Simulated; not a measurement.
`C[CH](C)[Al]([NH2])[CH](C)C` + `O[SiH2]N[SiH2]F` → `CO[SiH2]N[SiH2]F` + `C[CH2][Al]([NH2])[CH](C)C`  (substitution at a C–C bond)

Calculated with an electronic-structure code (gas phase, PBE0-D4/def2-TZVP geometries, no zero-point term in ΔE). CCSD(T)/CBS is the MP2 limit (def2-TZVPP, def2-QZVPP) plus CCSD(T) − MP2 in def2-TZVPP, frozen cores. DFT in def2-TZVPP. B3LYP here is the variant with VWN-RPA as its local correlation; programs differ in this. Each species was taken in one conformer, which may not be the lowest.

`C[CH](C)[Al]([NH2])[CH](C)C`:

```xyz
24

C     0.052   -2.455    1.494
C    -0.531   -1.153    0.951
C    -1.174   -0.340    2.079
Al    0.786   -0.075   -0.049
N     2.503   -0.491    0.126
C     0.306    1.405   -1.264
C     0.087    0.866   -2.682
C    -0.915    2.200   -0.805
H    -0.705   -3.043    2.029
H     0.460   -3.091    0.703
H     0.862   -2.264    2.206
H    -1.329   -1.409    0.239
H    -1.656    0.572    1.716
H    -0.434   -0.040    2.830
H    -1.938   -0.924    2.607
H     2.858   -1.262    0.669
H     3.267    0.002   -0.307
H     1.166    2.088   -1.297
H    -0.157    1.674   -3.384
H    -0.747    0.157   -2.719
H     0.970    0.351   -3.074
H    -1.801    1.562   -0.723
H    -0.764    2.670    0.171
H    -1.165    2.998   -1.516
```

`O[SiH2]N[SiH2]F`:

```xyz
11

O    -0.280   -1.126   -2.254
Si    0.560   -0.912   -0.858
N     0.271    0.622   -0.119
Si   -0.403    0.936    1.418
F     0.705    1.009    2.570
H    -1.237   -1.090   -2.209
H     0.179   -1.908    0.176
H     1.970   -1.048   -1.280
H     0.615    1.429   -0.624
H    -1.066    2.260    1.408
H    -1.315   -0.173    1.773
```

`CO[SiH2]N[SiH2]F`:

Cartesian coordinates in Å:
```
C -2.685 -0.553 -0.419
O -1.306 -0.362 -0.633
Si -0.325 0.366 0.461
N 1.188 0.702 -0.276
Si 2.684 -0.072 0.008
F 3.581 0.725 1.068
H -3.142 -0.846 -1.366
H -2.869 -1.346 0.313
H -3.173 0.365 -0.069
H -0.995 1.616 0.912
H -0.051 -0.522 1.621
H 1.193 1.444 -0.963
H 2.425 -1.408 0.584
H 3.475 -0.108 -1.242
```

`C[CH2][Al]([NH2])[CH](C)C`:

```xyz
21

C    -1.651    0.447   -2.591
C    -1.146    0.775   -1.186
Al    0.207   -0.450   -0.460
N     0.756   -1.786   -1.493
C     0.954   -0.262    1.357
C     1.520    1.138    1.595
C    -0.095   -0.598    2.419
H    -2.112   -0.544   -2.633
H    -2.400    1.163   -2.943
H    -0.838    0.449   -3.323
H    -0.731    1.791   -1.165
H    -1.988    0.811   -0.483
H     1.446   -2.472   -1.235
H     0.421   -1.970   -2.425
H     1.776   -0.984    1.454
H     0.750    1.908    1.475
H     1.916    1.243    2.613
H     2.332    1.384    0.904
H    -0.467   -1.623    2.330
H    -0.962    0.069    2.355
H     0.312   -0.488    3.433
```

| level | ΔE (kJ/mol) | difference from CCSD(T)/CBS |
| --- | --- | --- |
| r2SCAN-D4 | 46.0 | -4.8 |
| PBE0-D4 | 47.8 | -3.0 |
| B3LYP-D4 | 41.8 | -9.0 |
| ωB97M-V | 47.2 | -3.6 |
| B2PLYP | 42.8 | -8.0 |
| PBE | 43.7 | -7.1 |
| B3LYP | 36.3 | -14.5 |
| MP2/def2-TZVPP | 55.6 | 4.8 |
| SCS-MP2/def2-TZVPP | 48.7 | -2.1 |
| CCSD/def2-TZVPP | 47.0 | -3.8 |
| CCSD(T)/def2-TZVPP | 49.4 | -1.4 |
| HF/def2-QZVPP | 29.2 | -21.6 |
| SCS-MP2/def2-QZVPP | 49.4 | -1.4 |
| HF/CBS(def2) | 29.2 | -21.6 |
| MP2/CBS(def2) | 57.1 | 6.3 |
| CCSD/CBS(def2) | 48.5 | -2.3 |
| CCSD(T)/CBS | 50.8 | 0 |

Largest T1 diagnostic among the species: 0.012.

In def2-TZVPP, CCSD(T) changes the Hartree–Fock value by +19.5 kJ/mol (the triples alone add +2.3 kJ/mol) and MP2 changes it by +25.8 kJ/mol. The D4 term adds +5.5 kJ/mol with B3LYP and +3.3 kJ/mol with PBE0; it sums over pairs of atoms, weighted by their polarisabilities, and B3LYP, whose exchange is more repulsive, gets the larger term.

CCSD(T)/CBS has its own doubt, a few kJ/mol and more with outer-core shells, so smaller differences from it don't rank the levels.

Wall times of runs on species here (11 to 24 atoms): PBE0-D4/def2-TZVPP single point (4 runs), 1.8 to 31 s each on 2 to 4 threads, plus one NVIDIA H100 GPU for 3 of the runs; r2SCAN-D4/def2-TZVPP single point (4 runs), 3.1 to 12 s each on 2 to 4 threads, plus one NVIDIA H100 GPU for 3 of the runs; wB97M-V/def2-TZVPP single point (4 runs), 4 to 35 s each on 2 to 4 threads, plus one NVIDIA H100 GPU for 3 of the runs; MP2/def2-QZVPP single point (4 runs), 4 to 25 s each on 2 to 4 threads, plus one NVIDIA H100 GPU for 3 of the runs; CCSD(T)/def2-TZVPP single point (4 runs), 5.5 s to 3.4 min each on 2 to 4 threads, plus one NVIDIA H100 GPU for 3 of the runs; PBE0-D4/def2-TZVP vibrational analysis, 2.5 min on 4 threads. They ran on AMD EPYC 7R13 or Arm Neoverse V1 (where recorded). Some hosts and some GPUs were shared with other jobs. The program was a development build.
